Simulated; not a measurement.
Ts I, configuration [Rn] 5f14 6d9.5 7s2 7p5.5 (fractional occupations, a model configuration). Calculated with a radial shooting solver on a logarithmic mesh with Libxc functionals: scalar-relativistic Kohn-Sham, BLYP, spin-polarised, spherical densities, finite nucleus; open shells are filled with parallel spins first (spin-orbit coupling, left out, can overturn this in heavy ions); Fermi nuclear charge, rms radius 6.13 fm (estimated from 0.836 A^(1/3) + 0.57 fm).

Normalised radial functions P(r) = r R(r), r in bohr:

```
   r/bohr * 7s down, o 7p down (the largest magnitude, 0.842, reaches the edge; | marks zero, & curves that meet)
 0.001785                             o  *
 0.002458                             o  *
 0.003359                             o  *
 0.004625                             |o*
 0.006319                             |o*
 0.008702                             * o
  0.01198                           * | o
  0.01637                          *  |  o
  0.02255                         *   |  o
   0.0308                          *  | o
  0.04242                             o*
  0.05841                          o  |    *
   0.0798                         o   |    *
   0.1099                            &|
   0.1501                      *      |  o
   0.2068                         *   |    o
   0.2847                           o |       *
    0.389                      o      |       *
   0.5357                    *       o|
   0.7318              *              |        o
    1.008                             |   *   o
    1.377                      o      |                        *
    1.896          o                  |                          *
    2.611        o                    |               *
    3.567              o              |    *
    4.912                      o      |*
    6.711                           o *
    9.242                             &
```

7s down: eigenvalue -25.274 eV, 6 radial nodes at r = 0.00898, 0.0406, 0.107, 0.230, 0.462, 0.959 bohr, <r> = 1.85 bohr, 90 % of the charge inside 2.64 bohr. 7p down: eigenvalue -6.300 eV, 5 radial nodes at r = 0.0425, 0.120, 0.266, 0.549, 1.21 bohr, <r> = 2.82 bohr, 90 % of the charge inside 4.19 bohr.

Cost: the run behind this took 0.48 s of wall time on one thread (processor not recorded).
